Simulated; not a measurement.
All-electron atom: Se2+ in [Ar] 3d10 4s2 4p2.

All-electron calculation, scalar-relativistic Kohn-Sham, SCAN, spin-unpolarised, spherical densities, finite nucleus; meta-GGA in the generalised Kohn-Sham scheme; Fermi nuclear charge, rms radius 4.14 fm. Program: a radial shooting solver on a logarithmic mesh with Libxc functionals.

Energy parts (hartree):
| part | energy |
|---|---|
| total | -2429.40480 |
| kinetic | 2479.15541 |
| electron-nucleus | -5830.37361 |
| Hartree | 1009.54716 |
| exchange-correlation | -87.73375 |

Orbitals (lengths in bohr, moments of r in powers of bohr; r(max) is where P^2 peaks):
orbital  occ.  eigenvalue (hartree)     <r^2>   r(max)
1s          2             -461.6419  0.002618  0.02880
2s          2             -60.43344   0.04518   0.1642
2p          6             -53.16857   0.03586   0.1318
3s          2              -8.90901    0.3773   0.5018
3p          6              -6.60655    0.4060   0.5005
3d         10              -2.82901    0.4922   0.4542
4s          2              -1.40828     3.275    1.467
4p          2              -0.94150     4.464    1.698

The highest occupied level is 4p at -25.619 eV. Summed over all electrons, <r^2> = 23.90 bohr^2, which gives a Langevin (diamagnetic) susceptibility term of -18.9 x 10^-6 cm^3/mol. The density falls to 0.001 e/bohr^3 at r = 3.57 bohr. The electron density at the nucleus is 4.025e+04 e/bohr^3 (large components only).

Empty levels of this run are not shown, since the potential may be unsettled where no density lies.

Time and hardware: the run behind this took 0.1 s (wall time) on one thread (processor not recorded).
